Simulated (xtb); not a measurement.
Input for xtb:
```
$ xtb mol.xyz --gfn 1 --chrg 1 --uhf 5 --json

# file mol.xyz
13

Si    -0.76269209     1.81264430    -1.17752802
P      0.00471359    -0.00497380    -0.01293666
Si     2.25368306    -0.34757417     0.26066513
Si    -1.49382621    -1.46128209     0.92595130
H      0.46636718     2.48448747    -1.58733297
H     -1.56421063     2.52973589    -0.18929405
H     -1.53400354     1.21340005    -2.26357662
H      2.84356753     0.48195750    -0.78533161
H      2.39598724    -1.78812083     0.06958047
H      2.50046027     0.11265064     1.62515535
H     -0.71985620    -2.69107204     1.06320692
H     -2.57454756    -1.50552230    -0.05453140
H     -1.84477451    -0.81594199     2.18893598
```

Question: The input sets a sextet, an excited state of the trisilylphosphine cation, whose ground state is a doublet. What Mulliken charges in atom order does GFN1-xTB in xtb give for this sextet?

Answer: Si1 0.27, P2 0.14, Si3 0.26, Si4 0.33, H5 0.01, H6 0.00, H7 0.00, H8 0.01, H9 0.00, H10 0.00, H11 0.00, H12 0.00, H13 0.00

Question: What total energy does GFN1-xTB give?

Answer: -12.1902 Eh
